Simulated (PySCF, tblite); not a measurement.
Isomers of C2H8O3SSi2, one GFN2-xTB conformer each. Single-point energies are computed at PBE0/pcSseg-1 (PySCF, gas phase, no added dispersion term), electronic only.

```csv
SMILES,GFN2-xTB relative energy (kcal/mol)
[SiH3]OCOC(=S)O[SiH3],64.1
O=C(O)CO[SiH2]S[SiH3],68.0
O[Si@]1(O[SiH3])OCCS1,0.0
O=C(O)C[Si@H](O)[SiH2]S,88.2
O=COC[Si@H](O)[SiH2]S,98.6
```

Conformers: `[SiH3:1][O:2][CH2:3][O:4][C:5](=[S:6])[O:7][SiH3:8]` with Si1–O2–C3–O4 57°, O2–C3–O4–C5 -93°, C3–O4–C5–S6 -12°, O4–C5–O7–Si8 -5°; `[O:1]=[C:2]([OH:3])[CH2:4][O:5][SiH2:6][S:7][SiH3:8]` with O1–C2–O3–H 2°, O1–C2–C4–O5 6°, C2–C4–O5–Si6 -37°, C4–O5–Si6–S7 -45°, O5–Si6–S7–Si8 179°; `[OH:1][Si@:2]1([O:3][SiH3:4])[O:5][CH2:6][CH2:7][S:8]1` with H–O1–Si2–O3 -54°, O1–Si2–O3–Si4 49°, O1–Si2–O5–C6 -104°, Si2–O5–C6–C7 -38°, O5–C6–C7–S8 46°, C6–C7–S8–Si2 -30°; `[O:1]=[C:2]([OH:3])[CH2:4][Si@H:5]([OH:6])[SiH2:7][SH:8]` with O1–C2–O3–H 1°, O1–C2–C4–Si5 63°, C2–C4–Si5–O6 -51°, C4–Si5–O6–H 29°, C4–Si5–Si7–S8 -80°; `[O:1]=[CH:2][O:3][CH2:4][Si@H:5]([OH:6])[SiH2:7][SH:8]` with O1–C2–O3–C4 -2°, C2–O3–C4–Si5 42°, O3–C4–Si5–O6 -95°, C4–Si5–O6–H 62°, C4–Si5–Si7–S8 -49°.

Task: What does PBE0/pcSseg-1 give for the same structures?

Result: 
| SMILES | PBE0/pcSseg-1 E (Eh) | PBE0/pcSseg-1 (kcal/mol) | GFN2-xTB (kcal/mol) | point group |
| --- | --- | --- | --- | --- |
| O[Si@]1(O[SiH3])OCCS1 | -1283.27916 | 0.0 | 0.0 | C1 |
| O=C(O)C[Si@H](O)[SiH2]S | -1283.18873 | 56.7 | 88.2 | C1 |
| O=C(O)CO[SiH2]S[SiH3] | -1283.17782 | 63.6 | 68.0 | C1 |
| O=COC[Si@H](O)[SiH2]S | -1283.15991 | 74.8 | 98.6 | C1 |
| [SiH3]OCOC(=S)O[SiH3] | -1283.11789 | 101.2 | 64.1 | C1 |

Both levels put the same isomer lowest; measured from each level's own lowest isomer, the values differ by up to 37.1 kcal/mol ([SiH3]OCOC(=S)O[SiH3]: 64.1 against 101.2). As drawn, the lowest has an O–H bond, which the highest lacks; the highest has a C=S bond, which the lowest lacks.

Task: Which frontier levels, dipoles and rotational constants go with these structures?

Result: 
| SMILES | HOMO (eV, PBE0/pcSseg-1) | LUMO (eV) | dipole (D) | A, B, C (MHz) |
| --- | --- | --- | --- | --- |
| O[Si@]1(O[SiH3])OCCS1 | -6.85 | -0.09 | 0.90 | 2097, 806.4, 760.4 |
| O=C(O)C[Si@H](O)[SiH2]S | -7.29 | -0.93 | 1.32 | 2449, 537.2, 467.4 |
| O=C(O)CO[SiH2]S[SiH3] | -7.09 | -0.15 | 1.99 | 2277, 655.5, 579.9 |
| O=COC[Si@H](O)[SiH2]S | -7.18 | -0.51 | 1.53 | 2202, 632.9, 513.7 |
| [SiH3]OCOC(=S)O[SiH3] | -6.80 | -1.11 | 2.86 | 1594, 821.2, 677.7 |

Task: What happens when harmonic zero-point energies from GFN2-xTB frequencies are added?

Result: 
```json
{"SMILES": "O[Si@]1(O[SiH3])OCCS1", "ZPE (kcal/mol)": "65.2", "electronic (kcal/mol)": "0.0", "with ZPE (kcal/mol)": "0.0"}
{"SMILES": "O=C(O)C[Si@H](O)[SiH2]S", "ZPE (kcal/mol)": "62.0", "electronic (kcal/mol)": "56.7", "with ZPE (kcal/mol)": "53.6"}
{"SMILES": "O=C(O)CO[SiH2]S[SiH3]", "ZPE (kcal/mol)": "61.8", "electronic (kcal/mol)": "63.6", "with ZPE (kcal/mol)": "60.2"}
{"SMILES": "O=COC[Si@H](O)[SiH2]S", "ZPE (kcal/mol)": "62.0", "electronic (kcal/mol)": "74.8", "with ZPE (kcal/mol)": "71.7"}
{"SMILES": "[SiH3]OCOC(=S)O[SiH3]", "ZPE (kcal/mol)": "60.2", "electronic (kcal/mol)": "101.2", "with ZPE (kcal/mol)": "96.2"}
```

The zero-point energies span 5.0 kcal/mol. The order is unchanged.

Wall-clock times with 16 atoms in the input: PBE0/pcSseg-1 NMR shielding in PySCF (5 runs), 29 to 77 s each. They ran on one thread of various AMD EPYC and Arm Neoverse processors. Each time covers all that its run computed. The hosts were shared with other jobs.
